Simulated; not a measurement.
Geometry optimisation, DFT PBE-D3(BJ), scalar-relativistic, plane waves, PAW.

Input:

```yaml
crystal:
  lattice:
    - [5.048742, 0.0, 0.0]
    - [0.0, 5.048742, 0.0]
    - [0.0, 0.0, 17.1647]
  atoms:
    - { symbol: H, position: [0.42778688, 0.0, 0.0582591] }
    - { symbol: H, position: [0.07221316, 0.0, 0.0582591] }
    - { symbol: H, position: [0.92778692, 0.0, 0.0582591] }
    - { symbol: H, position: [0.5722132, 0.0, 0.0582591] }
    - { symbol: H, position: [0.42778688, 0.50000004, 0.0582591] }
    - { symbol: H, position: [0.07221316, 0.50000004, 0.0582591] }
    - { symbol: H, position: [0.92778692, 0.50000004, 0.0582591] }
    - { symbol: H, position: [0.5722132, 0.50000004, 0.0582591] }
    - { symbol: C, position: [0.25000002, 0.0, 0.09523615] }
    - { symbol: C, position: [0.75000006, 0.0, 0.09523615] }
    - { symbol: C, position: [0.25000002, 0.50000004, 0.09523615] }
    - { symbol: C, position: [0.75000006, 0.50000004, 0.09523615] }
    - { symbol: C, position: [0.25000002, 0.25000002, 0.1472324] }
    - { symbol: C, position: [0.75000006, 0.25000002, 0.1472324] }
    - { symbol: C, position: [0.25000002, 0.75000006, 0.1472324] }
    - { symbol: C, position: [0.75000006, 0.75000006, 0.1472324] }
    - { symbol: C, position: [0.0, 0.25000002, 0.19922865] }
    - { symbol: C, position: [0.50000004, 0.25000002, 0.19922865] }
    - { symbol: C, position: [0.0, 0.75000006, 0.19922865] }
    - { symbol: C, position: [0.50000004, 0.75000006, 0.19922865] }
    - { symbol: C, position: [0.0, 0.0, 0.2512249] }
    - { symbol: C, position: [0.50000004, 0.0, 0.2512249] }
    - { symbol: C, position: [0.0, 0.50000004, 0.2512249] }
    - { symbol: C, position: [0.50000004, 0.50000004, 0.2512249] }
    - { symbol: C, position: [0.25000002, 0.0969069, 0.30089078] }
    - { symbol: C, position: [0.75000006, 0.0969069, 0.30089078] }
    - { symbol: C, position: [0.25000002, 0.40309314, 0.27991751] }
    - { symbol: C, position: [0.75000006, 0.40309314, 0.27991751] }
    - { symbol: O, position: [0.25000002, 0.25000002, 0.37196689] }
    - { symbol: H, position: [0.58333338, -0.13436438, 0.29506487] }
    - { symbol: H, position: [0.34605888, 0.09093954, 0.39527053] }
basis:
  ecutwfc: 420.0
kpoints:
  mp_grid: { grid: [2, 2, 1] }
hamiltonian:
  xc: pbe
  dispersion: d3bj
  pseudopotentials: { kind: paw, paw: { folder: soft_1 } }
scf:
  occupations: { method: gaussian, width: 0.05 }
  lower_state_search: "off"
relax:
  f_tol: 0.03
  max_steps: 60
  adjacent_minimum: "off"
  constraints: [{ sites: [0, 1, 2, 3, 4, 5, 6, 7, 8, 9, 10, 11, 12, 13, 14, 15] }]
output:
  write_density: true
  write_potential: true
  elf: true
  volumetric_format: npy
```

Command:

```bash
$ dft run input.yaml --threads 1 --pin off --max-ram 3072MiB --backend cpu --events-out ev --progress --plain --runs-dir out
```

**Question.** Where does it end, and by what steps?

**Answer.** It converged. Limits of this set-up: coarse k mesh, thin slab, slab without dipole correction, a typed lattice constant that wasn't relaxed here. After 31 steps the energy has fallen by 10.768 eV; H30 moved furthest, 1.54 Å. Parted: C22–H30 (1.10 → 2.22 Å). Joined: C26–H30 (1.44 → 1.10 Å).

```json
{"step": "0", "energy less start (eV)": "0.0000", "largest force component (eV/Å)": "6.128", "accepted": "yes"}
{"step": "2", "energy less start (eV)": "-5.9931", "largest force component (eV/Å)": "3.166", "accepted": "yes"}
{"step": "4", "energy less start (eV)": "-8.4589", "largest force component (eV/Å)": "2.700", "accepted": "yes"}
{"step": "6", "energy less start (eV)": "-9.7885", "largest force component (eV/Å)": "1.274", "accepted": "yes"}
{"step": "8", "energy less start (eV)": "-10.5259", "largest force component (eV/Å)": "0.751", "accepted": "yes"}
{"step": "10", "energy less start (eV)": "-10.6994", "largest force component (eV/Å)": "0.509", "accepted": "yes"}
{"step": "12", "energy less start (eV)": "-10.7283", "largest force component (eV/Å)": "0.086", "accepted": "yes"}
{"step": "14", "energy less start (eV)": "-10.7278", "largest force component (eV/Å)": "0.658", "accepted": "no"}
{"step": "16", "energy less start (eV)": "-10.7366", "largest force component (eV/Å)": "0.167", "accepted": "yes"}
{"step": "18", "energy less start (eV)": "-10.7455", "largest force component (eV/Å)": "0.240", "accepted": "yes"}
{"step": "20", "energy less start (eV)": "-10.7545", "largest force component (eV/Å)": "0.136", "accepted": "yes"}
{"step": "22", "energy less start (eV)": "-10.7571", "largest force component (eV/Å)": "0.178", "accepted": "no"}
{"step": "24", "energy less start (eV)": "-10.7571", "largest force component (eV/Å)": "0.175", "accepted": "no"}
{"step": "26", "energy less start (eV)": "-10.7651", "largest force component (eV/Å)": "0.087", "accepted": "yes"}
{"step": "28", "energy less start (eV)": "-10.7642", "largest force component (eV/Å)": "0.166", "accepted": "no"}
{"step": "30", "energy less start (eV)": "-10.7676", "largest force component (eV/Å)": "0.066", "accepted": "no"}
{"step": "31", "energy less start (eV)": "-10.7680", "largest force component (eV/Å)": "0.004", "accepted": "yes"}
```

```xyz
31
Lattice="5.0487 0.0000 0.0000 0.0000 5.0487 0.0000 0.0000 0.0000 17.1647" Properties=species:S:1:pos:R:3
H 2.160 0.000 1.000
H 0.365 0.000 1.000
H 4.684 0.000 1.000
H 2.889 0.000 1.000
H 2.160 2.524 1.000
H 0.365 2.524 1.000
H 4.684 2.524 1.000
H 2.889 2.524 1.000
C 1.262 0.000 1.635
C 3.787 0.000 1.635
C 1.262 2.524 1.635
C 3.787 2.524 1.635
C 1.262 1.262 2.527
C 3.787 1.262 2.527
C 1.262 3.787 2.527
C 3.787 3.787 2.527
C 0.001 1.240 3.364
C 2.522 1.239 3.324
C 0.001 3.801 3.502
C 2.525 3.787 3.477
C -0.001 0.079 4.335
C 2.526 0.076 4.313
C 0.004 2.514 4.418
C 2.526 2.452 4.298
C 1.266 0.470 5.143
C 3.784 0.457 5.128
C 1.276 2.061 5.050
C 3.782 2.048 5.009
O 1.265 -0.036 6.470
H 3.772 0.051 6.145
H 1.360 0.750 7.036
```

Whether the end is a true minimum wasn't checked by a vibrational analysis.

Time of the run: 8.5 min on 1 thread of Intel(R) Xeon(R) Processor @ 2.50GHz (Skylake/Cascade Lake), on a shared host, peak memory 0.66 GiB.
